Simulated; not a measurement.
A set of 12 reactions (group exchange), with CCSD(T)/CBS values in kJ/mol:

```json
{"reaction": "`F[SiH2]B[SiH3]` + CH₄ → `C[SiH2]B[SiH3]` + H–F", "ΔE": "133.3"}
{"reaction": "`N[CH2][GeH2][NH2]` + `FB[SiH3]` → `NC[SiH2]BF` + `[NH2][GeH3]`", "ΔE": "-0.9"}
{"reaction": "`[AlH2][SiH2]P` + `C=C` → `C=C[SiH2][AlH2]` + PH₃", "ΔE": "26.5"}
{"reaction": "`[NH2][GeH2][CH2]F` + `CC(=O)Cl` → `F[CH2][GeH2][Cl]` + `CC(N)=O`", "ΔE": "-107.2"}
{"reaction": "`CC1=C[CH]1[SnH3]` + `COBO` → `OB[O][SnH3]` + `CC1=CC1C`", "ΔE": "-116.7"}
{"reaction": "`O[SiH]([SiH3])[AlH][Cl]` + `[CH3][SbH][OH]` → `[OH][SbH][CH2][SiH3]` + `O[SiH2][AlH][Cl]`", "ΔE": "-3.2"}
{"reaction": "`BC(C)(F)Cl` + CH₄ → `BC(C)(C)Cl` + H–F", "ΔE": "-41.9"}
{"reaction": "`CC1CC1` + `N/C=C/[SiH3]` → `C/C(N)=C\\[SiH3]` + `C1CC1`", "ΔE": "-4.0"}
{"reaction": "`FBC[CH2][AlH2]` + `[SiH3][SiH3]` → `FB[SiH2][SiH3]` + `C[CH2][AlH2]`", "ΔE": "30.1"}
{"reaction": "`OBCF` + `FC(F)N[SiH3]` → `OBN[SiH3]` + `FCC(F)F`", "ΔE": "-124.2"}
{"reaction": "`[SiH3]O[SiH2]BS` + CH₄ → `C[SiH2]BS` + `O[SiH3]`", "ΔE": "117.3"}
{"reaction": "`O[Si]([SiH3])(S)Cl` + `OB(F)[SiH3]` → `OB(F)[SiH2][SiH3]` + `O[SiH](S)Cl`", "ΔE": "-9.9"}
```

Gas-phase electronic energies from the program, PBE0-D4/def2-TZVP geometries. CBS: MP2 limit from def2 TZ/QZ plus the TZ coupled-cluster correction, frozen cores. This one scheme is used for every species. Double bonds are as drawn, so ΔE can hold a change between cis and trans. DFT in def2-TZVPP. def2 core potentials past Kr. For Ge, Sb, Sn outer-core shells are correlated without core-valence functions, which leaves a few kJ/mol of doubt a bond. Scalar relativity is left out up to krypton. One conformer a species, not always the lowest. Close contacts that the SMILES don't draw, and that count in the energies: Cl···B 2.08 Å in `BC(C)(F)Cl`; Cl···B 2.09 Å in `BC(C)(C)Cl`.

(1) Give the mean, mean absolute and largest difference (level minus CCSD(T)/CBS, kJ/mol) for: PBE-D4, r2SCAN-D4, PBE0-D4, ωB97X-V, PBE0, HF/def2-TZVPP, MP2/def2-TZVPP, SCS-MP2/def2-TZVPP, CCSD/def2-TZVPP, CCSD(T)/def2-TZVPP, HF/def2-QZVPP, HF/CBS(def2), MP2/CBS(def2), CCSD/CBS(def2). (Estimate.)

The largest T1 diagnostic in the set is 0.015, for `FB[SiH2][SiH3]` (customary mark 0.02).

CCSD(T)/CBS is a level of theory with its own doubt, and the functionals carry their triple-zeta basis error, so these figures describe this set and don't rank the functionals.

Results:

(1) The calculation gave: 
```csv
level,mean,mean absolute,largest
PBE-D4,2.8,7.9,22.9
r2SCAN-D4,2.9,5.0,26.3
PBE0-D4,0.6,6.5,13.7
ωB97X-V,1.3,4.6,18.5
PBE0,1.2,7.2,19.0
HF/def2-TZVPP,1.4,10.1,28.3
MP2/def2-TZVPP,-0.7,2.7,-8.0
SCS-MP2/def2-TZVPP,0.5,2.9,-7.8
CCSD/def2-TZVPP,0.2,2.1,4.6
CCSD(T)/def2-TZVPP,0.5,1.5,4.5
HF/def2-QZVPP,1.4,10.6,30.0
HF/CBS(def2),1.4,10.6,30.2
MP2/CBS(def2),-1.2,2.8,-11.2
CCSD/CBS(def2),-0.3,1.3,-5.4
```

Wall times of runs on species here (2 to 14 atoms): PBE-D4/def2-TZVPP single point (45 runs), 0.2 to 5.5 s each on 2 to 4 threads, plus one NVIDIA H100 GPU for one of the runs; CCSD(T)/def2-QZVPP single point (4 runs), 0.75 to 10 s each on 2 threads, plus one NVIDIA H100 GPU for one of the runs; MP2/def2-QZVPP single point (41 runs), 3.9 to 45 s each on 2 to 4 threads, plus one NVIDIA H100 GPU for one of the runs; CCSD(T)/def2-TZVPP single point (45 runs), 0.25 s to 8 min each on 2 to 4 threads, plus one NVIDIA H100 GPU for one of the runs. They ran on various AMD EPYC, Arm Neoverse and Intel Xeon processors (where recorded). Some hosts and some GPUs were shared, and the program was a development build.
